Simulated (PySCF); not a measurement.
Level of theory: TPSSh-D3(BJ)/def2-TZVP // PBE-D3(BJ)/def2-SVP (PySCF). Isolated molecules, 0 K electronic values unless said otherwise. One relaxed conformer stands for a flexible species; it need not be the lowest. 

Reference species: [Zr(OCH3)3(SH)] (neutral, multiplicity 1).

| Property | Result |
|---|---|
| HOMO | -6.18 eV |
| coordination number | 4 |

Changed species: [Zr(OCH3)4] (0 of 4 OCH3 replaced by SH; the reference has 1 of 4 OCH3 replaced by SH).

Task: Give the shifts of the HOMO and coordination number.

Result: the HOMO falls by 0.53 eV, to -6.71 eV; the coordination number hardly moves.
